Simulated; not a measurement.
Species: the sulfur ion S4+. Configuration: [Ne] 3s2.

Calculated with a radial shooting solver on a logarithmic mesh with Libxc functionals: scalar-relativistic Kohn-Sham, PBE, spin-polarised, spherical densities, point nucleus.

Energy parts (eV):
part                      energy
total                 -10743.701
kinetic                10787.947
electron-nucleus      -24906.725
Hartree                 4025.838
exchange-correlation    -650.761

Orbitals (lengths in bohr, moments of r in powers of bohr; r(90%) holds 90 % of the orbital's charge):
orbital  occ.  eigenvalue (eV)  r(90%)
1s          2        -2468.009   0.173
2s          2        -271.1299   0.747
2p          6        -216.1877   0.731
3s          2         -65.9265    2.16
3p          0         -53.4510    2.36
3d          0         -36.3390    2.75

The highest occupied level is 3s at -65.927 eV. The density falls to 0.001 e/bohr^3 at r = 2.80 bohr. For comparison, the ionisation energy in NIST's Atomic Spectra Database is 72.595 eV (measured). In exact Kohn-Sham theory the highest level is minus the ionisation energy, but local and semilocal functionals leave it too shallow, through self-interaction and a potential that decays too fast; potentials with the right tail come closer. Summed over all electrons, <r^2> = 6.914 bohr^2, which gives a Langevin (diamagnetic) susceptibility term of -5.48 x 10^-6 cm^3/mol.

Run time: the run behind this took 0.11 s of wall time on one thread (processor not recorded).
